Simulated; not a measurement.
Results of a calculation; reference values are marked as such.
Mt, configuration [Rn] 5f14 6d7 7s2 (a chosen configuration; the ground configuration is not known). Code: a radial shooting solver on a logarithmic mesh with Libxc functionals. Model: Dirac Kohn-Sham, PBE, spin-unpolarised, spherical densities, point nucleus; open shells fill j = l - 1/2 first.

Spin-orbit splittings of the eigenvalues, e(l+1/2) - e(l-1/2), with zeta = 2 splitting/(2l+1) and mean radii in bohr:

[
 {"shell": "2p", "occ.": "6", "splitting (eV)": "9337", "zeta (eV)": "6225", "<r> j=l-1/2": "0.03314", "<r> j=l+1/2": "0.04605"},
 {"shell": "3p", "occ.": "6", "splitting (eV)": "2245", "zeta (eV)": "1496", "<r> j=l-1/2": "0.1037", "<r> j=l+1/2": "0.1268"},
 {"shell": "3d", "occ.": "10", "splitting (eV)": "394.6", "zeta (eV)": "157.8", "<r> j=l-1/2": "0.1082", "<r> j=l+1/2": "0.1145"},
 {"shell": "4p", "occ.": "6", "splitting (eV)": "632.3", "zeta (eV)": "421.5", "<r> j=l-1/2": "0.2362", "<r> j=l+1/2": "0.2786"},
 {"shell": "4d", "occ.": "10", "splitting (eV)": "104.5", "zeta (eV)": "41.79", "<r> j=l-1/2": "0.2704", "<r> j=l+1/2": "0.2818"},
 {"shell": "4f", "occ.": "14", "splitting (eV)": "30.37", "zeta (eV)": "8.677", "<r> j=l-1/2": "0.2616", "<r> j=l+1/2": "0.2669"},
 {"shell": "5p", "occ.": "6", "splitting (eV)": "176.5", "zeta (eV)": "117.7", "<r> j=l-1/2": "0.4882", "<r> j=l+1/2": "0.5732"},
 {"shell": "5d", "occ.": "10", "splitting (eV)": "25.22", "zeta (eV)": "10.09", "<r> j=l-1/2": "0.6110", "<r> j=l+1/2": "0.6373"},
 {"shell": "5f", "occ.": "14", "splitting (eV)": "4.905", "zeta (eV)": "1.401", "<r> j=l-1/2": "0.7684", "<r> j=l+1/2": "0.7881"},
 {"shell": "6p", "occ.": "6", "splitting (eV)": "33.54", "zeta (eV)": "22.36", "<r> j=l-1/2": "1.081", "<r> j=l+1/2": "1.331"},
 {"shell": "6d", "occ.": "7", "splitting (eV)": "2.167", "zeta (eV)": "0.8669", "<r> j=l-1/2": "1.901", "<r> j=l+1/2": "2.093"}
]

Run time: the calculation behind this needed 0.31 s of wall time on one thread (processor not recorded).
